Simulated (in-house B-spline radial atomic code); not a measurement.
A calculation on neutral radon: its settings, and results tabulated from the run. Level of theory: Dirac-Kohn-Sham PBEsol, spherical fractional occupations, Fermi nucleus of rms radius 5.6915 fm; calculated with a B-spline radial code for spherical atoms.

Command:
```bash
python run_scf.py task.json out
```
Settings (nuclear radius in fm, mass in u):
```
Z                86
configuration    [Xe] 4f14 5d10 6s2 6p6
hamiltonian      dirac
method           pbesol
spin_polarised   False
nucleus          fermi
rms_radius       5.6915
atomic_mass      222.01758
speed_of_light   137.035999084
```

Output (hartree, bohr):
```
 radial grid: 76 intervals, B-splines of order 8, outer radius 50 bohr

 iter        energy (Eh)    residual
    1      -23604.858462    1.14e+00
    2      -23605.376602    1.80e-01
    3      -23605.893752    2.97e-02
    4      -23605.902217    1.40e-02
    5      -23605.902496    2.25e-03
    6      -23605.902557    1.65e-03
    7      -23605.902596    1.24e-04
    8      -23605.902597    4.20e-05
    9      -23605.902597    3.29e-06
   10      -23605.902597    2.86e-08

 total energy                    -23605.90260
 kinetic                           27959.7402
 electron-nucleus                 -60141.9906
 Hartree                            8994.4714
 exchange-correlation               -418.1237

 first-order corrections (not in the total)
   Gaunt                            32.9020
   retardation                      -3.4868
   frequency dependence             -0.7080
   self-energy                      25.4901
   Uehling                          -5.7619
   Wichmann-Kroll                    0.2825
   recoil                            0.0341

 orbital      occ     eigenvalue          <r>       <r^2>       <1/r>       <r^4>       r_max    small
 1s1/2      2.000     -3613.2840    0.0150503 0.000315592     109.142 2.78983e-07     0.00913  1.09e-01
 2s1/2      2.000      -657.3944    0.0625469  0.00470038     27.2276   3.912e-05     0.05367  2.53e-02
 2p1/2      2.000      -632.9146    0.0510346   0.0032788     27.1989 2.27605e-05      0.0389  2.55e-02
 2p3/2      4.000      -531.8917    0.0604589  0.00445292     21.0805 3.89287e-05     0.04708  2.21e-02
 3s1/2      2.000      -161.1891     0.162618   0.0304067     9.96383   0.0014016      0.1511  8.60e-03
 3p1/2      2.000      -149.9914     0.153272   0.0274824      9.8797  0.00120212      0.1404  8.56e-03
 3p3/2      4.000      -127.1455     0.170366    0.033723     8.27158  0.00178089      0.1568  7.56e-03
 3d3/2      4.000      -108.8124     0.147516   0.0255393     8.17447  0.00114988      0.1212  7.45e-03
 3d5/2      6.000      -104.0271     0.152648   0.0272184     7.82887  0.00129066      0.1257  7.20e-03
 4s1/2      2.000       -38.3983     0.356648    0.143735     4.25223   0.0297261      0.3381  3.03e-03
 4p1/2      2.000       -33.4481     0.356363    0.144659     4.14493   0.0308449      0.3348  2.93e-03
 4p3/2      4.000       -27.7021     0.391663    0.174314      3.5887   0.0445961      0.3675  2.55e-03
 4d3/2      4.000       -19.6524     0.392466    0.177758     3.40008   0.0493323       0.357  2.34e-03
 4d5/2      6.000       -18.5816     0.403478    0.187642     3.27871   0.0548691      0.3667  2.25e-03
 5s1/2      2.000        -7.3677     0.769677    0.663024     1.82214    0.624351      0.7208  8.84e-04
 5p1/2      2.000        -5.5700     0.811306    0.740434     1.70612    0.796577      0.7488  7.95e-04
 5p3/2      4.000        -4.3657     0.895715     0.90252     1.50197     1.18829      0.8228  6.70e-04
 4f5/2      6.000        -8.0704     0.404422    0.193764     2.97457   0.0701687      0.3185  1.90e-03
 4f7/2      8.000        -7.8116     0.410223    0.199249      2.9287   0.0741266      0.3229  1.86e-03
 5d3/2      4.000        -1.7849      1.05824      1.2826     1.24853     2.62227      0.9209  4.82e-04
 5d5/2      6.000        -1.6222      1.09342     1.37039     1.20304     3.00925       0.948  4.54e-04
 6s1/2      2.000        -0.7989      1.86796     3.92959    0.699257     23.2748       1.649  1.68e-04
 6p1/2      2.000        -0.3817       2.2312      5.6885    0.580162     52.4721       1.882  1.16e-04
 6p3/2      4.000        -0.2502      2.58988     7.70901    0.493459     99.2955       2.145  8.45e-05
```

Cost of the run: 2.2 s on 1 thread of Intel(R) Xeon(R) 6975P-C (shared host).

For the Dirac Hamiltonian the kinetic term is c α·p + (β - 1)c².
